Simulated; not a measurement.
Species: the barium ion Ba2+. Configuration: [Xe]. Method: Dirac Kohn-Sham, LDA (Slater exchange, Perdew-Wang correlation), spin-unpolarised, spherical densities, point nucleus; computed with a radial shooting solver on a logarithmic mesh with Libxc functionals.

Normalised radial functions P(r) = r R(r) (large component), r in bohr:

```
   r/bohr * 4p3/2, o 4d5/2, + 5p3/2 (the largest magnitude, 1.36, reaches the edge; | marks zero, & curves that meet)
 0.004729                             &
 0.007401                             &*
  0.01168                             o+*
  0.01828                             o+  *
  0.02884                             |o +   *
   0.0455                             | o +     *
  0.07121                             |  + o   *
   0.1124                             +*         o
   0.1773                *       +    |             o
   0.2775                  *      +   |     o
   0.4378                o            |     +      *
   0.6852     o                       |      +                   *
    1.081             o       +       |             *
    1.706            +           o    | *
     2.67                   +         &
    4.212                           + &
    6.645                             &
     10.4                             &
```

4p3/2: eigenvalue -188.35 eV, 2 radial nodes at r = 0.114, 0.351 bohr, <r> = 0.725 bohr, 90 % of the charge inside 1.06 bohr. 4d5/2: eigenvalue -101.07 eV, 1 radial node at r = 0.326 bohr, <r> = 0.805 bohr, 90 % of the charge inside 1.21 bohr. 5p3/2: eigenvalue -30.394 eV, 3 radial nodes at r = 0.113, 0.338, 0.868 bohr, <r> = 1.92 bohr, 90 % of the charge inside 2.80 bohr.

Timing: the run behind this took 0.13 s on one thread (processor not recorded).
